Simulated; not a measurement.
Reactions of C2H6S2 (`SCCS`).

Computed with an electronic-structure code on PBE0-D4/def2-TZVP structures; ΔE is electronic, products minus reactants. CCSD(T)/CBS is the MP2 limit (def2-TZVPP, def2-QZVPP) plus CCSD(T) − MP2 in def2-TZVPP, frozen cores. Small cases extrapolate CCSD(T) itself. No spin–orbit coupling; open shells (•) take unrestricted orbitals. Spin–orbit coupling would lower the free atoms: a little for C, S. For Ga outer-core shells are correlated without core-valence functions, so the limit isn't a true one: a few kJ/mol of doubt a bond, and 10 to 20 or more in all where bonds break to atoms. Scalar relativity is left out up to krypton. One conformer a species, not always the lowest. Close contacts that the SMILES don't draw, and that count in the energies: S···Al 2.54 Å in `[AlH2][O]CS`; S···Ga 2.67 Å in `[CH3][GaH][CH2]S`.

Order these by ΔE at CCSD(T)/CBS, lowest first. (Best estimate.)
A. `SCCS` → `CCSS`
B. `SCCS` + H–F → `FCS` + CH₃SH
C. `SCCS` + `[OH][AlH2]` → `[AlH2][O]CS` + CH₃SH
D. `SCCS` + `CCCCCCCC` → `CCCCCCCCCCS` + H₂S
E. `SCCS` + NH₃ → `NCCS` + H₂S
F. `SCCS` + `O[SiH2]O` → `O[SiH2]OCS` + CH₃SH
G. `SCCS` → 2 C• + 6 H• + 2 S•
H. `SCCS` + `[CH3][GaH2]` → `[CH3][GaH][CH2]S` + CH₃SH

H (-36.7 kJ/mol), A (-21.8 kJ/mol), D (-5.4 kJ/mol), E (+25.3 kJ/mol), C (+39.2 kJ/mol), F (+50.6 kJ/mol), B (+59.0 kJ/mol), G (+3464.1 kJ/mol).

Largest T1 diagnostic: 0.012, for `[OH][AlH2]`.

Extrapolated directly: `SCCS` → 2 C• + 6 H• + 2 S•.

Wall times of runs on species here (2 to 33 atoms): PBE0-D4/def2-TZVPP single point (16 runs), 0.15 to 4.6 s each on 2 to 11 threads, plus one NVIDIA H100 GPU for 2 of the runs; PBE0-D4/def2-TZVP vibrational analysis (12 runs), 1.2 s to 3.9 min each on 2 to 4 threads. They ran on various AMD EPYC, Arm Neoverse and Intel Xeon processors (where recorded). Some hosts and some GPUs were shared with other jobs. The program was a development build.
